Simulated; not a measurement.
The numbers below are computed, except where a source is named.
Species: Am III. Configuration: [Rn] 5f6 7p1 (not the ground configuration). Level of theory: non-relativistic Kohn-Sham, r2SCAN, spin-polarised, spherical densities, point nucleus; open shells are filled with parallel spins first (spin-orbit coupling, left out, can overturn this in heavy ions); meta-GGA in the generalised Kohn-Sham scheme; relativity is left out, which matters for an element this heavy (a radial shooting solver on a logarithmic mesh with Libxc functionals).

Unscreened Slater integrals over Kohn-Sham orbitals (eV). They are taken over the spin-up orbitals.

F0(7p,7p): 5.5872
F2(7p,7p): 3.1724
F0(7p,5f): 7.1268
F2(7p,5f): 1.1412
G2(7p,5f): 0.27919
G4(7p,5f): 0.25327
F0(7p,6p): 6.8887
F2(7p,6p): 1.7841
G0(7p,6p): 0.30023
G2(7p,6p): 0.42246
F0(7p,6s): 6.9565
G1(7p,6s): 0.47012
F0(5f,5f): 21.792
F2(5f,5f): 10.951
F4(5f,5f): 7.1843
F6(5f,5f): 5.2862
F0(5f,6p): 16.152
F2(5f,6p): 6.7462
G2(5f,6p): 3.8093
G4(5f,6p): 2.9205
F0(5f,6s): 17.417
G3(5f,6s): 4.1334
F0(6p,6p): 13.967
F2(6p,6p): 7.6843
F0(6p,6s): 14.648
G1(6p,6s): 10.117
F0(6s,6s): 15.475

Derived for the open shells (J is the average intra-shell exchange parameter used in DFT+U). 5f: F4/F2 = 0.656, F6/F2 = 0.483, J = (286 F2 + 195 F4 + 250 F6)/6435 = 0.9098 eV. 7p: J = F2/5 = 0.6345 eV.

Timing: the run behind this took 0.26 s of wall time on one thread (processor not recorded).
